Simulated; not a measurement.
```yaml
crystal:
  periodic: [false, false, false]
  atoms:
    - {symbol: C, position_ang: [-1.944061, -1.759464, -0.704627]}
    - {symbol: Ga, position_ang: [-0.181327, -1.239533, 0.020165]}
    - {symbol: Si, position_ang: [1.079620, -2.651594, 1.529869]}
    - {symbol: Ge, position_ang: [0.728671, 0.965161, -0.549359]}
    - {symbol: C, position_ang: [-0.146731, 1.827902, -2.090975]}
    - {symbol: Si, position_ang: [0.517210, 2.374178, 1.365171]}
    - {symbol: H, position_ang: [-2.006892, -1.535960, -1.772203]}
    - {symbol: H, position_ang: [-2.171946, -2.813397, -0.542699]}
    - {symbol: H, position_ang: [-2.714391, -1.161977, -0.205470]}
    - {symbol: H, position_ang: [0.284566, -3.764813, 2.122498]}
    - {symbol: H, position_ang: [1.658781, -1.857908, 2.650884]}
    - {symbol: H, position_ang: [2.222067, -3.265011, 0.790530]}
    - {symbol: H, position_ang: [2.246604, 0.869156, -0.839481]}
    - {symbol: H, position_ang: [0.280745, 2.815462, -2.268357]}
    - {symbol: H, position_ang: [-1.215329, 1.936789, -1.901471]}
    - {symbol: H, position_ang: [-0.012797, 1.222313, -2.988131]}
    - {symbol: H, position_ang: [1.255998, 1.797573, 2.521568]}
    - {symbol: H, position_ang: [-0.916807, 2.494517, 1.753577]}
    - {symbol: H, position_ang: [1.036011, 3.746585, 1.108541]}
basis:
  gaussian: {orbitals: 6-31G, fitting: {mean_field: cc-pVTZ-jkfit}}
hamiltonian: {xc: {name: LC-wPBE}}
outputs: {forces: true}
```

```sh
$ dft run in.yaml --threads 4 --pin off --events-out ev --progress --plain --max-ram 46080MiB --backend cpu
```

Shortened log:

```
Error: YAML parse error: error: line 26 column 1: unknown field `outputs`, expected one of crystal, accuracy, basis, kpoints, hamiltonian, magnetization, projection, total_charge, correlation, batch, efield, external_charges, scf, relax, neb, saddle, md, ramp, phonons, dielectric, real_time, elastic, magnetic_configurations, gw, evaluate, workflow, output, checkpoint, execution
24 |   gaussian: {orbitals: 6-31G, fitting: {mean_field: cc-pVTZ-jkfit…
25 | hamiltonian: {xc: {name: LC-wPBE}}
26 | outputs: {forces: true}
```

**Question.** What is wrong with this run?

**Answer.** The input holds a key that doesn't belong there. The program refused the input.
